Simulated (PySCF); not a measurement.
Gas-phase reaction: 3 (CH3)2SiF2 + F2 = 2 SiH3F + C2F6 + Si(CH3)4

Computed with PySCF and rigid-rotor harmonic-oscillator thermochemistry at 1 bar. † marks an energy on the PBE0/def2-TZVP geometry and frequencies. MP2 freezes the core. All species are closed-shell singlets. B3LYP is the form with VWN-RPA correlation. MP2 isn't extrapolated to the basis-set limit.

ωB97X-V/def2-TZVP† gives ΔH°(298 K) = 442 kJ.

Q: What do B3LYP/def2-TZVP†, M06-2X/def2-TZVP†, MP2/def2-TZVPP† give?

A: B3LYP/def2-TZVP†: 470 kJ; M06-2X/def2-TZVP†: 461 kJ; MP2/def2-TZVPP†: 489 kJ. For scale, ΔH°(298 K) is 442 kJ at this level, 463 kJ at ωB97M-V/def2-TZVP†, and runs from 232 to 489 kJ over the 18 levels computed.
